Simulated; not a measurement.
[FeCp(C5H4CCH)]+ (C12H10Fe⁺). Total charge 1; doublet. Geometry PBE-D4/def2-SVP, basis def2-TZVP.

```xyz
23

Fe    0.1754   -0.2353    0.3067
C    -1.7065   -1.0802    0.3842
C    -1.0952   -1.2224    1.6763
C     0.0975   -1.9967    1.5214
C     0.2379   -2.3326    0.1374
C    -0.8783   -1.7705   -0.5736
H    -2.6377   -0.5411    0.1667
H    -1.4648   -0.7919    2.6162
H     0.8096   -2.2464    2.3190
H     1.0640   -2.9042   -0.3052
H    -1.0670   -1.8564   -1.6515
C     0.2490    1.5577   -0.8845
C    -0.6720    1.9271   -1.8937
C    -1.4488    2.2758   -2.7759
C     1.4291    0.7422   -1.0621
C     2.0632    0.5882    0.2151
C     1.2639    1.2748    1.1962
C     0.1361    1.8533    0.5254
H    -2.1296    2.5972   -3.5566
H     1.7727    0.3335   -2.0206
H     2.9977    0.0448    0.4055
H     1.4781    1.3488    2.2701
H    -0.6742    2.4342    0.9834
```

| run | HOMO (eV) | LUMO (eV) |
| --- | --- | --- |
| A | -9.59 | -9.09 |
| B | -11.13 | -7.05 |
| C | -13.17 | -4.90 |
| D | -9.83 | -8.49 |
| E | -11.82 | -5.39 |

Single mean-field runs in def2-TZVP are fitted with def2-universal-jkfit.

HOMO and LUMO are taken over both spins.

Problem. The runs used BHLYP, PBE, PBE0, r2SCAN, ωB97X-V. Estimate which is which.

Solution. A PBE (0 % exact exchange); B PBE0 (25 % exact exchange); C ωB97X-V (range-separated); D r2SCAN (0 % exact exchange); E BHLYP (50 % exact exchange). Exact exchange lowers occupied and raises empty levels; among semilocal functionals meta-GGAs tend to open the gap a little, and such runs are hard to tell apart. The gap grows from 0.50 eV (PBE) to 8.28 eV (ωB97X-V).

Time and hardware: 5 timed runs behind this (inputs of 23 atoms) took 3.9 to 14 s of wall time each (median 6 s), on one NVIDIA H100 GPU, with 2 threads of AMD EPYC 7R13. For example: PBE-D4/def2-TZVP single point, 3.9 s; wB97X-V/def2-TZVP single point, 14 s. Each time covers all that its run computed. The hosts and some GPUs were shared, so the times are rough. The program was a development build.
